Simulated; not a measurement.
Reaction (isomerisation): `C[O][SnH]([Cl])[S]C` → `C[O][Sn]([CH3])([SH])[Cl]`

Calculated with an electronic-structure code (gas phase, PBE0-D4/def2-TZVP geometries, no zero-point term in ΔE). CCSD(T)/CBS is the MP2 limit (def2-TZVPP, def2-QZVPP) plus CCSD(T) − MP2 in def2-TZVPP, frozen cores. def2 core potentials past Kr. For Sn outer-core shells are correlated without core-valence functions, which leaves a few kJ/mol of doubt a bond. Each species was taken in one conformer, which may not be the lowest.

`C[O][SnH]([Cl])[S]C`:

```xyz
13

C    -0.050    2.044    1.609
O     1.083    1.210    1.492
Sn    1.183   -0.133    0.089
Cl    0.968    0.952   -1.970
S    -0.715   -1.552    0.311
C    -0.979   -2.055   -1.417
H     0.063    2.631    2.523
H    -0.134    2.737    0.763
H    -0.984    1.472    1.681
H     2.739   -0.803    0.181
H    -1.038   -1.190   -2.075
H    -0.201   -2.735   -1.759
H    -1.936   -2.578   -1.428
```

`C[O][Sn]([CH3])([SH])[Cl]`:

Cartesian coordinates in Å:
```
C -0.469 -1.214 1.958
O 0.207 -1.032 0.734
Sn -0.301 0.404 -0.485
C 0.912 0.194 -2.205
S -0.266 2.488 0.689
Cl -2.556 0.110 -0.990
H 0.051 -1.997 2.516
H -1.507 -1.532 1.807
H -0.473 -0.303 2.569
H 1.958 0.298 -1.919
H 0.643 0.962 -2.929
H 0.739 -0.796 -2.626
H 1.063 2.417 0.881
```

```
                    species  HF/CBS(def2) energy (Eh)
      `C[O][SnH]([Cl])[S]C`               -1225.25545
`C[O][Sn]([CH3])([SH])[Cl]`               -1225.27690
```

Task: Work out ΔE.

Result: ΔE = (-1225.27690) − (-1225.25545) = -0.02145 Eh = -13.5 kcal/mol. CCSD(T)/CBS gives -14.6 kcal/mol.

Largest T1 diagnostic among the species: 0.013.

In def2-TZVPP, CCSD(T) changes the Hartree–Fock value by −1.5 kcal/mol (the triples alone add +0.0 kcal/mol) and MP2 changes it by −2.3 kcal/mol.

Wall-clock times of runs on species here (13 atoms): PBE0-D4/def2-TZVPP single point (2 runs), 3 to 6 s each; MP2/def2-QZVPP single point (2 runs), 5.5 to 8.5 s each; CCSD(T)/def2-TZVPP single point (2 runs), 8 to 23 s each; PBE0-D4/def2-TZVP relaxation (2 runs), 43 s to 2.7 min each. They ran on one NVIDIA H100 GPU, with 2 threads of AMD EPYC 7R13. The hosts and some GPUs were shared, so the times are rough. The program was a development build.
